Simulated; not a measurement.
Input (SVWN5/def2-TZVPD):

Input:
```yaml
crystal:
  periodic: [false, false, false]
  atoms:
    - {symbol: Pb, position_ang: [-0.00000000, -0.00000000, -1.11148383]}
    - {symbol: I, position_ang: [0.00000000, 0.00000000, 1.71965423]}
basis:
  gaussian:
    orbitals: def2-TZVPD
hamiltonian:
  xc: {name: SVWN5}
total_charge: -1
magnetization: {spin_polarized: true, initial_magnetization: 2}
```

Output:

```
WARN dft: RAYON_NUM_THREADS=1 ignored (pool sized by the plan → 1); use --threads N
Functional definition: SVWN5
integrals: 0.04 GiB planned
810 factors; their error is unknown
mean field: 0.37 GiB planned
mean field evaluation 1: about -13329.9641 eV, gradient 2.6e1 eV
mean field evaluation 2: about -13316.9632 eV, gradient 4.9e1 eV
mean field evaluation 4: about -13334.0838 eV, gradient 4.5e0 eV
mean field evaluation 8: about -13334.1564 eV, gradient 8.8e-2 eV
mean field evaluation 16: about -13334.1564 eV, gradient 3.3e-5 eV
mean field evaluation 32: about -13334.0222 eV, gradient 3.1e0 eV
mean field -13334.15639504 eV, -490.0212093020 hartree, gradient 3.3e-5 eV, S^2 2.002265; 3 other end points of the search recorded, 0 dependent functions left out
reference -13334.15643178 eV, -490.0212106521 hartree; 25, 23 occupied and 90, 92 virtual orbitals, 810 factors
Total energy: -13334.15643178 eV, -490.0212106521 hartree
```
